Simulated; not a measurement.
The numbers below are computed, except where a source is named.
Kinetic energies: the exact non-interacting value of the Kohn-Sham orbitals and orbital-free approximations, as 100 (|E| - |E exact|)/|E exact|, negative where the magnitude is too small. Species: Re [Xe] 4f14 5d5 6s2; K4+ [Ne] 3s2 3p3; Yb+ [Xe] 4f14 6s1; Ag+ [Kr] 4d10; Sb4+ [Kr] 4d10 5s1. Level of theory: non-relativistic Kohn-Sham, LDA (Slater exchange, Perdew-Wang correlation), spin-polarised, spherical densities, point nucleus (a radial shooting solver on a logarithmic mesh with Libxc functionals). Every spin shell is full or empty, so the densities are truly spherical. Functionals are evaluated on that one density, not self-consistently.

functional,Re,K4+,Yb+,Ag+,Sb4+
exact (hartree),15774.7,592.051,13382.6,5191.56,6303.56
Thomas-Fermi,-4.75,-7.05,-4.89,-5.39,-5.26
von Weizsacker,-63.82,-41.82,-62.94,-57.64,-58.72
TF + vW,+31.43,+51.13,+32.16,+36.97,+36.01
TF + vW/9,-0.73,-0.59,-0.78,-0.68,-0.68
TF + vW/5,+2.49,+4.58,+2.52,+3.08,+2.99
LC94,-0.02,+0.12,-0.06,+0.07,+0.07
APBEK,+0.01,+0.24,-0.02,+0.12,+0.12
revAPBEK,+0.15,+0.57,+0.12,+0.31,+0.29
Perdew 92,-0.72,-0.58,-0.77,-0.67,-0.67
Thakkar,-0.80,-0.14,-0.81,-0.55,-0.58
LKT,+16.26,+28.98,+16.67,+19.61,+19.04
PG1,+12.68,+23.38,+13.00,+15.42,+14.95
DePristo-Kress,-0.23,+0.04,-0.26,-0.09,-0.10
Ernzerhof,-0.51,-0.01,-0.55,-0.40,-0.40

Time and hardware: 5 timed runs behind this took 0.1 to 0.29 s of wall time each (median 0.2 s), on one thread (processor not recorded).
